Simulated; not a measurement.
Input (FCI/cc-pV(D+d)Z): A basis named .json is the Basis Set Exchange file of that set.

Input:
```yaml
crystal:
  periodic: [false, false, false]
  atoms:
    - {symbol: Al, position_ang: [-0.09986280, -0.13040329, 0.16035459]}
    - {symbol: H, position_ang: [1.29902809, 0.23450594, 0.81841256]}
    - {symbol: H, position_ang: [-0.16868356, 1.06853116, -1.28130801]}
    - {symbol: H, position_ang: [0.16787192, 0.39220571, -1.62171419]}
basis:
  gaussian:
    orbitals: cc-pV_D+d_Z.json
magnetization: {spin_polarized: true, initial_magnetization: 2}
correlation: {method: fci, electrons: outside_noble_gas}
```

End of the output:

```
WARN dft: RAYON_NUM_THREADS=1 ignored (pool sized by the plan → 1); use --threads N
Functional definition: HF
integrals: 0.02 GiB planned
725 factors; integrals over basis functions are off by at most 1.7e-7 eV
mean field: 0.08 GiB planned
mean field evaluation 1: about -6626.0980 eV, gradient 7.4e0 eV
mean field evaluation 2: about -6626.0985 eV, gradient 7.4e0 eV
mean field evaluation 4: about -6627.0730 eV, gradient 9.8e-1 eV
mean field evaluation 8: about -6627.1170 eV, gradient 6.3e-2 eV
mean field -6627.11707703 eV, -243.5420605595 hartree, gradient 1.5e-6 eV, S^2 2.003576; 0 other end points of the search recorded, 0 dependent functions left out
mean field evaluation 16: about -6627.0888 eV, gradient 2.0e-1 eV
5 core orbitals not correlated
reference -6627.08880301 eV, -243.5410215083 hartree; 4, 2 occupied and 29, 31 virtual orbitals, 725 factors
configuration interaction: 1.96 GiB planned
state -6629.65094862 eV, -243.6351786231 hartree
Total energy: -6629.65094862 eV, -243.6351786231 hartree
```
